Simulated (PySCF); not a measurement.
Fm⁹⁴⁺: ionisation energy

Fm⁹⁴⁺ [He] 2s2 2p2 (3P) → Fm⁹⁵⁺ [He] 2s2 2p1 (2P), as a difference of total energies. Calculation: PySCF 2.14, in an even-tempered Gaussian basis (18 s from 89 bohr⁻², ratio 2.2; 13 p from 120 bohr⁻², ratio 2.2; 5 d from 420 bohr⁻², ratio 2.4; 5 f from 630 bohr⁻², ratio 2.4; 4 g from 950 bohr⁻², ratio 2.4); scalar relativity by spin-free X2C-1e. Correlated levels: nothing frozen; virtual orbitals above 40 to 60 times the deepest correlated orbital energy dropped. The calculations carry no spin-orbit coupling.

```csv
method,ionisation energy (eV)
UHF,34124.6
LDA,34111.4
PBE,34121.5
PBE0,34122.6
r2SCAN,34131.3
BHandHLYP,34125.2
M06,34127.2
MP2 (all electrons),34125.2
SCS-MP2 (all electrons),34124.9
```

Spin-orbit coupling is strong in these open shells (close to jj coupling). The scalar numbers leave it out and a first-order estimate fails, so it can dominate the gap to the real levels.

For this ion Breit and QED terms and the two-electron picture change, all absent here, outweigh the differences among the correlated methods.

For comparison: 38400 ± 400 eV (theoretical estimate listed by NIST; NIST Atomic Spectra Database, ionization energies).
